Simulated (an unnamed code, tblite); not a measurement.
Removing and adding an electron: `CCCCCCCCCCCCCCB(O)O`. Charge 0, multiplicity 1. Geometry: r2SCAN-D4/def2-SVP. The unnamed code, gas phase; energy differences of separate SCF runs; the oxidised species was run as a doublet alone; the reduced species was run as a doublet alone.

Cartesian coordinates in Å:
```
C -1.144 -7.742 -1.297
C -1.816 -6.453 -0.841
C -0.871 -5.253 -0.823
C -1.547 -3.959 -0.372
C -0.611 -2.755 -0.242
C 0.017 -2.296 -1.558
C 0.950 -1.091 -1.428
C 0.269 0.205 -0.991
C 1.216 1.402 -0.956
C 0.544 2.702 -0.524
C 1.504 3.889 -0.466
C 0.837 5.230 -0.151
C 0.058 5.279 1.168
C 0.880 4.953 2.418
B 0.099 5.069 3.798
O -1.230 5.367 3.871
O 0.718 4.868 5.000
H -0.303 -8.009 -0.637
H -0.740 -7.641 -2.319
H -1.847 -8.591 -1.300
H -2.244 -6.592 0.170
H -2.675 -6.226 -1.500
H -0.016 -5.471 -0.154
H -0.438 -5.126 -1.832
H -2.364 -3.712 -1.076
H -2.036 -4.138 0.603
H -1.178 -1.920 0.205
H 0.194 -2.994 0.479
H 0.586 -3.132 -2.003
H -0.788 -2.060 -2.281
H 1.449 -0.917 -2.399
H 1.762 -1.333 -0.715
H -0.572 0.424 -1.677
H -0.183 0.079 0.009
H 2.058 1.181 -0.271
H 1.673 1.539 -1.955
H 0.072 2.549 0.464
H -0.286 2.935 -1.220
H 2.296 3.678 0.277
H 2.028 3.975 -1.435
H 1.611 6.019 -0.136
H 0.152 5.492 -0.978
H -0.804 4.587 1.106
H -0.376 6.292 1.270
H 1.775 5.606 2.456
H 1.288 3.926 2.347
H -1.619 5.502 3.000
H 1.653 4.663 4.896
```

The xTB rows come from tblite. LC-ωPBE has ω = 0.4 bohr⁻¹. Single mean-field runs in def2-TZVP are fitted with def2-universal-jkfit. HOMO above LUMO, or a gap near zero within one spin, warns that the state may not be the lowest or that an electron is smeared out.

```
            level  −HOMO (eV)  vertical IE (eV)  −LUMO (eV)  vertical EA (eV)  HOMO–LUMO gap (eV)  IE − EA (eV)                       remarks
         GFN1-xTB       12.17             13.95        4.67              2.48                7.50         11.47                             –
PBE0-D4/def2-TZVP        8.42              9.65       -0.56             -1.62                8.98         11.27  HOMO above zero (-1 doublet)
LC-ωPBE/def2-TZVP       11.13             10.77       -2.59             -2.24               13.72         13.01  HOMO above zero (-1 doublet)
```

Task: Estimate the rows for GFN2-xTB, PBE-D4/def2-TZVP.

Result: 
```csv
level,−HOMO (eV),vertical IE (eV),−LUMO (eV),vertical EA (eV),HOMO–LUMO gap (eV),IE − EA (eV),remarks
GFN2-xTB,10.96,12.66,4.15,0.09,6.81,12.57,–
PBE-D4/def2-TZVP,6.96,8.77,0.24,-1.20,6.73,9.97,"HOMO above zero (-1 doublet), gap within one spin near zero (+1 doublet), gap within one spin near zero (-1 doublet)"
```

   A HOMO above zero means that the electron is unbound at that level or that self-interaction error raises the level; the energy of removing that electron tells which. Raw xTB energy differences between charge states are shifted by several eV; the methods need an empirical correction for them. Sets without diffuse functions give affinities that are too small. A negative affinity means that the extra electron isn't bound; its size then hangs on the basis.

Wall-clock times with 48 atoms in the input: PBE-D4/def2-TZVP single point in the unnamed code (3 runs), 7 to 9.5 s each on one NVIDIA H100 GPU, with 2 threads; PBE0-D4/def2-TZVP single point in the unnamed code (3 runs), 8.5 to 12 s each on one NVIDIA H100 GPU, with 2 threads; LC-wPBE/def2-TZVP single point in the unnamed code (3 runs), 9 to 13 s each on one NVIDIA H100 GPU, with 2 threads. They ran on 2 threads of AMD EPYC 7R13, plus one NVIDIA H100 GPU. Each time covers all that its run computed. The hosts and some GPUs were shared, so the times are rough. The unnamed code was a development build.
